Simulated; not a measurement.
Two isomers of C3H10BN: A = `CC(C)BN`, B = `BNC(C)C`.

Program: an electronic-structure code. Geometries: PBE0-D4/def2-TZVP. ΔE: electronic, gas phase. CCSD(T)/CBS adds triple-zeta CCSD(T) − MP2 to the extrapolated MP2 energy (def2 sets, frozen cores). Functionals use def2-TZVPP. B3LYP here is the variant with VWN-RPA as its local correlation; programs differ in this. Each species was taken in one conformer, which may not be the lowest.

Q: Which isomer does CCSD(T)/CBS put lower? Give the gap. (Best estimate.)

A: the program gave: A, by 42.5 kJ/mol.

Q: Give E(B) − E(A) in kJ/mol with r2SCAN-D4, ωB97M-V, B3LYP, CCSD(T)/def2-TZVPP, PBE-D4, HF/def2-TZVPP, MP2/def2-TZVPP. (An estimate is asked.)

A: the program gave: r2SCAN-D4 44.5, ωB97M-V 43.6, B3LYP 41.8, CCSD(T)/def2-TZVPP 41.5, PBE-D4 43.4, HF/def2-TZVPP 39.5, MP2/def2-TZVPP 43.8. None reverses the order clearly.

Q: Does the order hold for the free energy at 298.15 K (harmonic terms from PBE0-D4)? (Best estimate.)

A: The calculation gave: Yes: G(B) − G(A) = +42.0 kJ/mol, for one conformer each. Modes under 60 cm⁻¹, often nearly free rotors, make the harmonic entropy too high.

Largest T1 diagnostic: 0.011.

At CCSD(T), def2-SVP lies −10.4 kJ/mol from the extrapolated value and def2-TZVPP −1.0 kJ/mol. Leaving LDA and LC-ωPBE aside and taking each functional with its dispersion term where it has one, the values, not all of them listed here, spread over 7.3 kJ/mol, from BLYP-D4 to B97M-V. LDA lies −3.7 kJ/mol from PBE without D4.

Wall times of runs on species here (15 atoms): BLYP-D4/def2-TZVPP single point (2 runs), 2.2 to 2.6 s each; PBE0-D4/def2-TZVPP single point (2 runs), 2.7 to 3.3 s each; wB97M-V/def2-TZVPP single point (2 runs), 11 to 14 s each; CCSD(T)/def2-TZVPP single point (2 runs), 11 to 14 min each. They ran on 4 threads of Arm Neoverse V1 or Arm Neoverse V2. The hosts were shared, so the times are rough. The program was a development build.
